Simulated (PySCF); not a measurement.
Highest orbital energy against ionisation energy along group 16

Calculated with PySCF 2.14, no spin-orbit coupling. Each cell gives −ε(HOMO) / ΔSCF in eV; NIST values include spin-orbit coupling, (s) semi-empirical, (t) theoretical.

| species | UHF | LDA | PBE | PBE0 | r2SCAN | NIST (lowest levels) |
| --- | --- | --- | --- | --- | --- | --- |
| O⁺ (aug-cc-pVTZ, non-relativistic) | 36.195 / 34.566 | 26.440 / 35.571 | 26.374 / 35.272 | 28.978 / 35.305 | 27.291 / 35.473 | 35.121 |
| S⁺ (aug-cc-pV(T+d)Z, non-relativistic) | 23.463 / 22.721 | 17.891 / 23.399 | 17.929 / 23.320 | 19.497 / 23.387 | 18.468 / 23.522 | 23.338 |
| Se⁺ (aug-cc-pVTZ-PP with ECP10MDF, ECP) | 21.425 / 20.842 | 16.382 / 21.392 | 16.356 / 21.239 | 17.809 / 21.349 | 16.889 / 21.547 | 21.196 ± 0.01 |
| Te⁺ (aug-cc-pVTZ-PP with ECP28MDF, ECP) | 18.833 / 18.359 | 14.590 / 18.935 | 14.530 / 18.758 | 15.794 / 18.862 | 14.988 / 19.012 | 18.6 ± 0.4 |
| Po⁺ (aug-cc-pVTZ-PP with ECP60MDF, ECP) | 17.905 / 17.474 | 13.901 / 18.046 | 13.804 / 17.839 | 15.010 / 17.941 | 14.252 / 18.071 | 19.3 ± 1.7 (s) |

Problem. How far is −ε(HOMO) from ΔSCF on average for each method, and why?

Solution. UHF 0.77 eV; LDA -5.63 eV; PBE -5.49 eV; PBE0 -3.95 eV; r2SCAN -5.15 eV. Hartree-Fock orbital energies lack relaxation and so exceed the ΔSCF value; semilocal functionals have convex E(N) from self-interaction, so their HOMO lies far too high; exact exchange moves hybrids part of the way back.
